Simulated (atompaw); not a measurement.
PBE PAW (atompaw) dataset for La (Z = 57), scalar-relativistic all-electron reference.

La, PAW, made with atompaw 4.2.0.5 (PBE, scalar-relativistic). Core [Kr], reference 4d10 4f0 5s2 5p6 5d1.5 6s1.5 6p0. Waves: 5s (bound): rc 2.35 bohr; 6s (bound): rc 3.00 bohr; 5p (bound): rc 3.00 bohr; 6p (bound, empty): rc 3.00 bohr; 4d (bound): rc 0.85 bohr; 5d (bound): rc 3.00 bohr; 4f (bound, empty): rc 2.15 bohr; 4f channel at 2.2 Ry: rc 2.15 bohr. Local part: troulliermartins scheme with l = 4 at -0.5 Ry, radius 2.35 bohr. Core correction: smooth core density matched at 2.50 bohr. Augmentation charge: sinc compensation charge, radius 2.25 bohr; PAW radius 3.00 bohr; waves and projectors: custom rrkj gramschmidtortho.

All-electron outer shells of the reference configuration (PBE, scalar-relativistic, ld1.x):

```tsv
shell	level (eV)	outermost node (bohr)	outermost maximum (bohr)
4s	-265.58	0.34	0.61
4p	-199.12	0.34	0.63
4d	-102.97	0.32	0.68
5s	-38.09	0.77	1.41
5p	-21.63	0.83	1.58
4f	-3.50	–	0.75
6s	-3.39	1.87	3.88
5d	-2.59	0.95	2.24
6p	-1.19	2.22	5.11
```

Task: Does this generation succeed?

Result: No. atompaw 4.2.0.5 stopped with "atompaw: The overlap operator has at least one negative eigenvalue!": the overlap operator built from these waves and projectors is not positive definite.

Run time: the atompaw run behind this lasted 20 s of wall time on one thread (processor not recorded).
